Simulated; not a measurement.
`BCOC[SiH3]` + NH₃ → `NCOC[SiH3]` + BH₃  (substitution at a C–B bond)

Computed with an electronic-structure code on PBE0-D4/def2-TZVP structures; ΔE is electronic, products minus reactants. CCSD(T)/CBS adds triple-zeta CCSD(T) − MP2 to the extrapolated MP2 energy (def2 sets, frozen cores). This one scheme is used for every species. Functionals use def2-TZVPP. One conformer a species, not always the lowest.

`BCOC[SiH3]`:

Cartesian coordinates in Å:
```
B -1.241 1.294 1.941
C -0.198 0.822 0.903
O -0.720 0.560 -0.374
C 0.251 0.128 -1.307
Si 0.720 -1.707 -1.148
H -0.847 1.557 3.040
H -2.401 1.394 1.678
H 0.311 -0.065 1.330
H 0.609 1.582 0.852
H -0.182 0.278 -2.301
H 1.150 0.761 -1.259
H 1.716 -2.034 -2.204
H 1.322 -2.018 0.177
H -0.489 -2.552 -1.327
```

NH₃:

```xyz
4

N    -0.192    0.119   -0.169
H     0.158   -0.752   -0.551
H     0.608    0.723   -0.026
H    -0.574   -0.090    0.745
```

`NCOC[SiH3]`:

```xyz
14

N    -1.132    1.233   -1.429
C     0.281    1.074   -1.229
O     0.580    0.555    0.042
C     0.097   -0.758    0.242
Si    0.423   -1.255    2.028
H    -1.478    2.119   -1.090
H    -1.410    1.106   -2.389
H     0.662    0.397   -2.008
H     0.847    2.011   -1.275
H     0.597   -1.463   -0.443
H    -0.978   -0.812    0.028
H    -0.304   -0.355    2.960
H    -0.061   -2.650    2.225
H     1.876   -1.203    2.337
```

BH₃:

```xyz
4

B     0.000    0.000    0.000
H     0.225    0.471   -1.073
H     0.194   -1.161    0.195
H    -0.419    0.691    0.878
```

```
             level  ΔE (kcal/mol)
           ωB97X-V           11.2
     HF/def2-TZVPP            8.5
SCS-MP2/def2-QZVPP           11.0
     MP2/CBS(def2)           12.2
```

(1) What does CCSD(T)/CBS give? (Estimate.)

Largest T1 diagnostic among the species: 0.012.

Results:

(1) The program gave: +12.1 kcal/mol. The listed levels differ from it by -0.9, -3.6, -1.1, 0.1 kcal/mol.

In def2-TZVPP, CCSD(T) changes the Hartree–Fock value by +2.8 kcal/mol (the triples alone add +0.2 kcal/mol) and MP2 changes it by +2.9 kcal/mol. From PBE to PBE0 (25 % exact exchange), in def2-TZVPP and without D4, ΔE moves by −1.0 kcal/mol.

CCSD(T)/CBS has its own doubt, a few kJ/mol and more with outer-core shells, so smaller differences from it don't rank the levels.

Wall times of runs on species here (4 to 14 atoms): PBE0-D4/def2-TZVPP single point (4 runs), 0.45 to 3.6 s each on 2 to 4 threads; wB97X-V/def2-TZVPP single point (4 runs), 1.3 to 9.5 s each on 2 to 4 threads; CCSD(T)/def2-QZVPP single point (2 runs), 4.6 to 10 s each on 2 threads; PBE0-D4/def2-TZVP relaxation (4 runs), 2 to 52 s each on 2 to 4 threads; MP2/def2-QZVPP single point (2 runs), 33 to 38 s each on 4 threads; CCSD(T)/def2-TZVPP single point (4 runs), 0.85 s to 5.1 min each on 2 to 4 threads. They ran on various AMD EPYC and Arm Neoverse processors (where recorded). Some hosts were shared, and the program was a development build.
